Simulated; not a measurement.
Reactions of C₂H₆B₂ (`BC=CB`).

Computed with an electronic-structure code on PBE0-D4/def2-TZVP structures; ΔE is electronic, products minus reactants. CCSD(T)/CBS adds triple-zeta CCSD(T) − MP2 to the extrapolated MP2 energy (def2 sets, frozen cores). This one scheme is used for every species. Double bonds are as drawn, so ΔE can hold a change between cis and trans. Functionals use def2-TZVPP. B3LYP here is the variant with VWN-RPA as its local correlation; programs differ in this. For Ge, Se outer-core shells are correlated without core-valence functions, which leaves a few kJ/mol of doubt a bond. Scalar relativity is left out up to krypton. Each species was taken in one conformer, which may not be the lowest.

```
                                             reaction  ωB97X-V (kJ/mol)  PBE0-D4 (kJ/mol)  B3LYP-D4 (kJ/mol)  ωB97M-V (kJ/mol)  CCSD(T)/CBS(def2) (kJ/mol)
              `B/C=C/B` + `CNCF` → `BN(C)CF` + `BC=C`              -131              -131               -132              -134                        -134
`B/C=C/B` + `CCN[SiH2]Cl` → `BN(CC)[SiH2]Cl` + `BC=C`              -124              -123               -125              -127                        -127
                  `B/C=C/B` + `OCO` → `BOCO` + `BC=C`              -130              -125               -131              -131                        -128
`B/C=C/B` + `C=C(O)[SiH3]` → `BOC(=C)[SiH3]` + `BC=C`              -131              -127               -133              -133                        -131
            `B/C=C/B` + `C=CCC` → `BC(=C)CC` + `BC=C`               -11               -11                -11               -12                         -11
 `B/C=C/B` + `F[SiH2][SeH]` → `B[Se][SiH2]F` + `BC=C`               -71               -74                -70               -71                         -76
    `B/C=C/B` + `CN[SiH2]F` → `BN(C)[SiH2]F` + `BC=C`              -124              -123               -125              -127                        -126
          `B/C=C/B` + `NC(=O)S` → `BNC(=O)S` + `BC=C`              -115              -113               -115              -117                        -116
     `B/C=C/B` + `[SH][GeH3]` → `B[S][GeH3]` + `BC=C`               -84               -88                -84               -85                         -86
`B/C=C/B` + `CCNC(C)(C)C` → `BN(CC)C(C)(C)C` + `BC=C`              -138              -139               -140              -143                        -143
```

Largest T1 diagnostic: 0.016, for `BNC(=O)S`.

Wall-clock times of runs on species here (6 to 24 atoms): PBE0-D4/def2-TZVPP single point (22 runs), 1 to 4.2 s each on 2 to 4 threads, plus one NVIDIA H100 GPU for 3 of the runs; wB97X-V/def2-TZVPP single point (22 runs), 2.7 to 13 s each on 2 to 4 threads, plus one NVIDIA H100 GPU for 3 of the runs; PBE0-D4/def2-TZVP relaxation (22 runs), 6 to 97 s each on 2 to 4 threads, plus one NVIDIA H100 GPU for 3 of the runs; PBE0-D4/def2-TZVP vibrational analysis (13 runs), 33 s to 3.2 min each on 2 to 4 threads. They ran on various AMD EPYC, Arm Neoverse and Intel Xeon processors (where recorded). Some hosts and some GPUs were shared with other jobs. The program was a development build.
